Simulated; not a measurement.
Values are calculated unless marked as measured or tabulated.
All-electron atom: Cu I in [Ar] 3d10 4s1. Level of theory: scalar-relativistic Kohn-Sham, PBEsol, spin-polarised, spherical densities, finite nucleus; open shells are filled with parallel spins first; Fermi nuclear charge, rms radius 3.8823 fm (a radial shooting solver on a logarithmic mesh with Libxc functionals).

Radial electron density D(r) = 4 pi r^2 rho(r):

```
   r/bohr * D(r) (the largest magnitude, 40.2, reaches the edge; | marks zero)
 0.003594 |  *
 0.004184 |   *
 0.004833 |     *
 0.005581 |      *
 0.006497 |        *
 0.007503 |          *
 0.008666 |             *
  0.01001 |                *
  0.01165 |                    *
  0.01346 |                        *
  0.01554 |                            *
  0.01809 |                                 *
  0.02089 |                                      *
  0.02413 |                                          *
  0.02786 |                                             *
  0.03244 |                                               *
  0.03746 |                                               *
  0.04327 |                                              *
  0.05037 |                                            *
  0.05817 |                                         *
  0.06718 |                                      *
  0.07758 |                                     *
  0.09032 |                                      *
   0.1043 |                                          *
   0.1205 |                                               *
   0.1402 |                                                    *
    0.162 |                                                      *
    0.187 |                                                    *
    0.216 |                                               *
   0.2515 |                                      *
   0.2904 |                              *
   0.3354 |                         *
   0.3905 |                       *
    0.451 |                         *
   0.5208 |                             *
   0.6015 |                              *
   0.7002 |                            *
   0.8087 |                        *
   0.9339 |                  *
    1.087 |            *
    1.256 |        *
     1.45 |     *
    1.675 |   *
     1.95 |  *
    2.252 | *
      2.6 |*
    3.027 |*
    3.496 |*
    4.037 *
    4.663 *
    5.428 *
    6.269 *
     7.24 *
    8.428 *
    9.734 *
```

D(r) has 3 maxima, at r = 0.0363, 0.166, 0.601 bohr, and minima at 0.0782, 0.378 bohr, inside which lie 2.10, 10.86 electrons.

Timing: the calculation behind this took 0.17 s of wall time on one thread (processor not recorded).
